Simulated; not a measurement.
# Two structures, one formula

The two ends of one reaction step of CH8ClNSi, singlet (PBE0-D4/def2-TZVP).

A:

Si1  (-1.339, -0.837, 0.988)
Cl2  (-0.450, -2.572, 0.279)
H3  (-2.260, -1.269, 2.060)
H4  (-2.033, -0.243, -0.173)
N5  (-0.267, 0.315, 1.632)
H6  (1.056, -0.338, -1.432)
C7  (1.168, 0.721, -1.664)
H8  (0.158, 0.165, 2.533)
H9  (0.344, 0.830, 1.019)
H10  (1.923, 1.163, -1.013)
H11  (1.485, 0.832, -2.701)
H12  (0.215, 1.232, -1.528)
(Å)

B:

Si1  (-0.710, 0.410, 0.139)
Cl2  (0.922, -2.957, 0.056)
H3  (-1.345, -0.914, -0.222)
H4  (-1.840, 1.357, 0.330)
N5  (0.174, 0.374, 1.608)
H6  (-0.155, -2.256, -0.080)
C7  (0.397, 0.876, -1.280)
H8  (0.985, -0.220, 1.688)
H9  (-0.316, 0.427, 2.486)
H10  (0.832, 1.865, -1.124)
H11  (1.214, 0.155, -1.381)
H12  (-0.160, 0.883, -2.220)
(Å)

Basis: def2-TZVPP; cores frozen in the correlated methods. B3LYP uses VWN-RPA correlation.

Question: Which structure is lower at CCSD(T), and by how much? (An estimate is asked for; the value comes from the calculation.)

Answer: Computed: A, by 1.130 eV (electronic energy, against the other). By their contacts, A is a complex of SiNH₄Cl ([NH2][SiH2][Cl]) + CH₄ and B is a complex of CH₇NSi ([CH3][SiH2][NH2]) + HCl.

All methods give the same order:

```csv
method,E(B) − E(A) (eV)
SPW92,0.970
PBE-D4,1.084
BLYP-D4,1.125
r2SCAN-D4,1.154
B97M-V,1.148
PBE0-D4,1.117
B3LYP-D4,1.152
r2SCAN0-D4,1.168
BHLYP-D4,1.203
CAM-B3LYP-D4,1.148
wB97X-V,1.155
wB97M-V,1.151
B2PLYP,1.183
PBE-QIDH,1.158
RPA on PBE,1.121
HF,1.329
MP2,1.168
CCSD,1.145
CCSD(T),1.130
```

The T1 diagnostic stays at or below 0.009.

Labels in which every atom is bracketed show which atoms are joined, not bond orders.

For scale, one of the runs: CCSD(T)/def2-TZVPP, 258 basis functions, launched by `dft run in.yaml --threads 4 --pin off --events-out ev --progress --plain --max-ram 9574MiB`. Hardware: 4 CPU threads of an Arm Neoverse V2, shared host. Wall time 100 s; peak host memory 5.7 GiB.
